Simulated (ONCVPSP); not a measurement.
## Before and after: ONCV potential for polonium

Po (Z = 84), optimised norm-conserving Vanderbilt (ONCV), made with ONCVPSP 4.0.1 (LDA (Perdew-Wang 92), scalar-relativistic). Core [Xe] 4f14, reference 5d10 6s2 6p3.5 (charge +0.5). Waves: 6s: rc 1.45 bohr, ncon 3, nbas 7, qcut 4 1/bohr, local; 6p: rc 2.40 bohr, ncon 4, nbas 8, qcut 3.9 1/bohr, 2 projectors, debl 2.5 Ha; 5d: rc 1.45 bohr, ncon 4, nbas 9, qcut 12.1 1/bohr, 2 projectors, debl 0.9 Ha. Local part: the s channel. Core correction: Teter function, fcfact 5, rcfact 1.1.

In the d channel the program set the typed energies aside and used -1.376, 0.250 Ha.

Change: s: nproj 1; local potential polynomial inside 0.95 bohr (lpopt 1, dvloc0 0 Ha).

Cutoffs: the cutoffs (Ha) at which the residual kinetic energy of the hardest occupied pseudo-wave falls to 1 and 0.1 mHa per electron; they do not see the model core or the augmentation charge, which bear on the density cutoff. Errors are all-electron minus pseudo energies relative to the spin-unpolarised reference configuration.

Task: How do hardness, ghosts and transferability respond?

Result: The potential gets neither clearly harder nor softer (72 Ha and 86 Ha → 72 Ha and 86 Ha); a bound ghost appears in p, s, which as a rule spoils a file; the number of tests with a reliable result goes from 4 to 3; the errors of the 3 common tests hardly move. In the separable form a ghost depends on how the local part lies against the semilocal potential of the channel, so the choice of the local part can create or remove one.

| quantity | base | changed |
| --- | --- | --- |
| cutoff, loose | 72 Ha | 72 Ha |
| cutoff, tight | 86 Ha | 86 Ha |
| bound ghosts | none | s, p |
| GHOST(+) flags under 300 eV | none | none |
| tests with a reliable result | 4 of 4 | 3 of 4 |
| error for 5d10 6s2 6p4, meV [ΔE -3.79 eV] | +1.9 | +1.9 |
| error for 5d10 6s2 6p3, meV [ΔE 5.64 eV] | -2.6 | -2.5 |
| error for 5d10 6s2 6p2, meV [ΔE 22.92 eV] | -9.3 | -8.3 |
| s: phases at 1.47 bohr within 0.05 rad from the reference energy up to (Ha; the scan ends near 5) | 0.0 | -0.3 |
| p: phases at 2.43 bohr within 0.05 rad from the reference energy up to (Ha; the scan ends near 5) | 3.0 | 3.0 |
| d: phases at 1.47 bohr within 0.05 rad from the reference energy up to (Ha; the scan ends near 5) | 4.2 | to the end of the scan |
| rms error of d²Exc/dni dnj with the model core, mHa | 2.60 | 2.60 |

 A true bound ghost makes a file unfit for plane-wave use even where its test errors are small: the radial tests pick states by their node count and pass the ghost by.

The phases are scanned on a grid, which can step over a narrow ghost, so a range of agreement may be shorter than given.

Run times: two timed runs behind this took 4.2 s of wall time each, on one thread (processor not recorded).
